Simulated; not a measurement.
Compare A (`CC1N[SiH2]1`) with its isomer B (`CC(=N)[SiH3]`).

Program: an electronic-structure code. Geometries: PBE0-D4/def2-TZVP. ΔE: electronic, gas phase. CBS: MP2 limit from def2 TZ/QZ plus the TZ coupled-cluster correction, frozen cores. Functionals use def2-TZVPP. B3LYP here is the variant with VWN-RPA as its local correlation; programs differ in this. Each species was taken in one conformer, which may not be the lowest.

A:

Z-matrix (Å, degrees):
```
C
C 1 1.504
H 1 1.092 2 111.0
H 1 1.095 2 110.9 3 119.5
H 1 1.093 2 110.8 3 -120.4
N 2 1.495 1 115.4 3 -46.5
Si 2 1.836 1 126.8 3 25.7
H 2 1.093 1 113.5 3 178.1
H 6 1.010 2 116.3 1 -121.2
H 7 1.482 2 118.7 1 151.4
H 7 1.479 2 124.3 1 -4.5
```

B:

Z-matrix (Å, degrees):
```
C
C 1 1.498
H 1 1.095 2 110.6
H 1 1.091 2 110.1 3 -121.0
H 1 1.095 2 110.6 3 117.9
N 2 1.272 1 118.8 3 121.0
Si 2 1.901 1 118.3 3 -59.0
H 6 1.021 2 111.5 1 -180.0
H 7 1.488 2 110.5 1 59.6
H 7 1.486 2 107.9 1 179.8
H 7 1.488 2 110.5 1 -60.1
```

(1) Which is lower in electronic energy at CCSD(T)/CBS, and by how much? (Best estimate.)

(2) Give E(B) − E(A) in kcal/mol with CCSD/def2-TZVPP, PBE0-D4, B3LYP-D4, ωB97M-V, B2PLYP, CCSD(T)/def2-SVP, LDA (SPW92). (Best estimate.)

(3) Does the order hold for the free energy at 298.15 K (harmonic terms from PBE0-D4)? (Estimate.)

Largest T1 diagnostic: 0.012.

Results:

(1) The calculation gave: B, by 5.0 kcal/mol.

(2) The calculation gave: CCSD/def2-TZVPP -6.1, PBE0-D4 -2.8, B3LYP-D4 -7.2, ωB97M-V -4.2, B2PLYP -6.1, CCSD(T)/def2-SVP -10.1, LDA (SPW92) 1.0. The order is the other way round with LDA (SPW92).

(3) The program gave: Yes: G(B) − G(A) = -7.9 kcal/mol, for one conformer each.

At CCSD(T), def2-SVP lies −5.1 kcal/mol from the extrapolated value and def2-TZVPP −1.2 kcal/mol. In def2-TZVPP, CCSD(T) changes the Hartree–Fock value by +4.9 kcal/mol (the triples alone add +0.0 kcal/mol) and MP2 changes it by +8.1 kcal/mol.

Wall times of runs on species here (11 atoms): PBE0-D4/def2-TZVPP single point (2 runs), 3.8 to 4.2 s each; CCSD(T)/def2-SVP single point (2 runs), 4.5 to 4.9 s each; B97M-V/def2-TZVPP single point (2 runs), 14 to 15 s each; wB97M-V/def2-TZVPP single point (2 runs), 17 s each; PBE0-D4/def2-TZVP vibrational analysis (2 runs), 3.3 min each; CCSD(T)/def2-TZVPP single point (2 runs), 7.9 to 8 min each. They ran on 2 threads of Arm Neoverse V1. The hosts were shared, and the program was a development build.
